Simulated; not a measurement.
Reactions of BF$_{2}$H$_{2}$OP, SMILES `FB(F)OP`.

Isolated molecules relaxed with PBE0-D4/def2-TZVP; ΔE leaves out vibrations. CBS: MP2 limit from def2 TZ/QZ plus the TZ coupled-cluster correction, frozen cores. This one scheme is used for every species. Double bonds are as drawn, so ΔE can hold a change between cis and trans. Functionals use def2-TZVPP. B3LYP here is the variant with VWN-RPA as its local correlation; programs differ in this. For Se outer-core shells are correlated without core-valence functions, which leaves a few kJ/mol of doubt a bond. Scalar relativity is left out up to krypton. One conformer a species, not always the lowest.

```csv
reaction,B2PLYP (kJ/mol),PBE0-D4 (kJ/mol),ωB97M-V (kJ/mol),B3LYP-D4 (kJ/mol)
`FB(F)OP` + `CC(Cl)[SiH2]N` → `CC(Cl)B(F)F` + `N[SiH2]OP`,0,5,3,3
`FB(F)OP` + `C[SiH2]OC(C)=O` → `CC(=O)OB(F)F` + `C[SiH2]OP`,22,21,22,20
`FB(F)OP` + `C[S][AlH2]` → `CSB(F)F` + `[AlH2][O]P`,17,23,20,17
`FB(F)OP` + `C[SiH](O)[SiH3]` → `O[SiH]([SiH3])P` + `COB(F)F`,46,33,49,42
`FB(F)OP` + `[SeH][SiH2][SeH]` → `P[Se][SiH2][SeH]` + `OB(F)F`,-42,-55,-41,-44
`FB(F)OP` + `SC=[Se]` → `PSC=[Se]` + `OB(F)F`,-31,-43,-29,-32
`FB(F)OP` + `CC[SiH3]` → `CC[SiH2]P` + `OB(F)F`,-43,-62,-45,-45
`FB(F)OP` + `C/N=C\F` → `F/C=N/P` + `COB(F)F`,34,31,34,34
`FB(F)OP` + H₂Se → `P[SeH]` + `OB(F)F`,-42,-53,-40,-42
`FB(F)OP` + `O=C=[N][AlH2]` → `O=C=NB(F)F` + `[AlH2][O]P`,23,22,24,21
```

Task: Give the CCSD(T)/CBS values in the same order. (Best estimate.)

Result: Computed: 1, 21, 20, 44, -49, -36, -53, 34, -46, 25 kJ/mol.

Largest T1 diagnostic: 0.017, for `SC=[Se]`.

Wall-clock times of runs on species here (3 to 14 atoms): PBE0-D4/def2-TZVPP single point (26 runs), 0.56 to 19 s each on 2 to 4 threads, plus one NVIDIA H100 GPU for one of the runs; PBE0-D4/def2-TZVP vibrational analysis (22 runs), 4.5 s to 7.7 min each on 2 to 4 threads, plus one NVIDIA H100 GPU for one of the runs. They ran on various AMD EPYC, Arm Neoverse and Intel Xeon processors (where recorded). Some hosts and some GPUs were shared with other jobs. The program was a development build.
